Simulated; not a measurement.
Harmonic frequencies (cm⁻¹) at PBE0-D4/def2-TZVP from the program: 82, 115, 130, 234, 471, 506, 593, 652, 716, 776, 841, 937, 940, 958, 988, 1134, 2001, 2204, 2212, 2229, 3587.

Each molecule was computed in one conformer, which needn't be the lowest.

Task: Which molecule is it?
A. `F[SiH2][NH][AlH2]`
B. `C=[C](I)[In]([OH])[Cl]`
C. `[NH2][Al]([F])[SiH3]`
D. `[F][AlH][NH][SiH3]`

Result: D.

Wall times of runs on species here: PBE0-D4/def2-TZVP vibrational analysis (4 runs), 71 s to 2.1 min each. They ran on 2 threads of various AMD EPYC and Arm Neoverse processors, plus one NVIDIA H100 GPU for one of the runs. Shared hosts and GPUs; development build.
